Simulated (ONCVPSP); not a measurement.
# Logarithmic derivatives: tungsten (W), ONCV

| Quantity | Value |
| --- | --- |
| Element | tungsten (W) |
| Generator | ONCVPSP 4.0.1 |
| Type | optimised norm-conserving Vanderbilt (ONCV) |
| Functional | PW91 |
| Relativity | scalar-relativistic |
| Frozen core | [Xe] 4f14 |
| Valence charge | 6 |
| Reference configuration | 5d4 6s2 |
| Partial waves | 6s: rc 2.70 bohr, ncon 4, nbas 7, qcut 2.5 1/bohr, 2 projectors, debl 1.9 Ha; p scattering state at 0.03 Ha: rc 2.50 bohr, ncon 3, nbas 6, qcut 2.8 1/bohr, 2 projectors, debl 0.9 Ha; 5d: rc 2.60 bohr, ncon 4, nbas 9, qcut 7.2 1/bohr, 2 projectors, debl 3 Ha |
| Local potential | polynomial inside 1.75 bohr (lpopt 5, dvloc0 0 Ha) |
| Core correction | Teter function fitted to the true core (icmod 2), fcfact 0.5 |

In the p channel the program set the typed energies aside and used 0.050, 0.950 Ha.

The phase is arctan(r·R′/R) of the radial function R(r), unwrapped; energies in Ha, scanned from -2 to 5 Ha. A pole is an energy at which the radial function vanishes at the test radius. The pseudo phase is shifted by a multiple of π to meet the all-electron one at the reference energy, and phase errors are pseudo minus all-electron; the curves can meet again beyond the range given. Levels narrower than the energy grid can be missing from the lists of poles. Where the grid stepped over a known ghost or core level, its pole and its step of π were put in at the level’s energy.

| channel | radius (bohr) | reference energy (Ha) | poles, all-electron | poles, pseudo | unbroken range about the reference energy with phases within 0.05 rad | phase error 1 Ha above the reference energy (rad) |
| --- | --- | --- | --- | --- | --- | --- |
| s | 2.75 | -0.21 | 0.86 | -0.58, 0.86, 4.40 | -0.5 to 2.5 | -0.000 |
| p | 2.54 | 0.05 | -1.53, 2.17 | 2.37 | -1.0 to 3.2 | +0.001 |
| d | 2.63 | -0.17 | 0.14, 3.33 | 0.14, 3.33 | the whole range | +0.001 |

Note: ghosts flagged at negative energy: s at -15.8 eV; GHOST(+) flagged for p at 24.7 eV. A true bound ghost makes a file unfit for plane-wave use.

Phases in the d channel:

```tsv
E (Ha)	all-electron	pseudo
-1.98	1.326	1.326
-1.62	1.288	1.288
-1.26	1.227	1.227
-0.90	1.102	1.102
-0.54	0.643	0.643
-0.18	-1.128	-1.128
0.18	-1.602	-1.602
0.54	-1.810	-1.810
0.90	-2.114	-2.113
1.26	-3.112	-3.109
1.62	-4.159	-4.159
1.98	-4.447	-4.447
2.34	-4.565	-4.565
2.70	-4.633	-4.633
3.06	-4.682	-4.682
3.42	-4.722	-4.722
3.78	-4.761	-4.760
4.14	-4.805	-4.804
4.50	-4.866	-4.864
4.86	-4.977	-4.971
```

Time and hardware: the ONCVPSP run behind this took 4 s (wall time) on one thread (processor not recorded).
